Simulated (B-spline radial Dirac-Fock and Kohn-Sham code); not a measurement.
Level of theory: configuration-average Dirac-Fock orbitals; a radial B-spline solver.

Q: This computed X-ray form factor belongs to an atom or ion in its tabulated ground configuration. Which?

```
sin θ/λ (Å⁻¹)      f₀
         0.05  30.983
          0.1  30.934
         0.45  29.716
          0.8  27.269
          1.2  23.701
          1.6  20.054
          3.5   8.636
            5   5.517
            6   4.673
```

A: At⁵⁴⁺, with 31 electrons in [Ar] 3d10 4s2 4p1. f₀ tends to the number of electrons as s goes to zero, which the first rows give only roughly, and the rate of fall reflects the nuclear charge, 85.

Q: This computed X-ray form factor belongs to an atom or ion in its tabulated ground configuration. Which?

| sin θ/λ (Å⁻¹) | f₀ |
| --- | --- |
| 0.14 | 65.083 |
| 0.26 | 62.938 |
| 0.32 | 61.466 |
| 0.59 | 52.734 |
| 0.9 | 41.752 |
| 1.36 | 29.065 |
| 1.67 | 23.313 |
| 5.78 | 5.811 |
| 7.11 | 4.727 |

A: Bk³¹⁺, with 66 electrons in [Kr] 4d10 4f14 5s2 5p4. f₀ tends to the number of electrons as s goes to zero, which the first rows give only roughly, and the rate of fall reflects the nuclear charge, 97.

Q: This computed X-ray form factor belongs to an atom or ion in its tabulated ground configuration. Which?

```
sin θ/λ (Å⁻¹)      f₀
         0.07  35.769
          0.1  35.532
         0.11  35.436
         0.13  35.217
         0.19  34.368
         0.82  20.253
         1.14  15.653
         1.86   8.991
         2.19   7.185
```

A: I¹⁷⁺, with 36 electrons in [Ar] 3d10 4s2 4p6. f₀ tends to the number of electrons as s goes to zero, which the first rows give only roughly, and the rate of fall reflects the nuclear charge, 53.
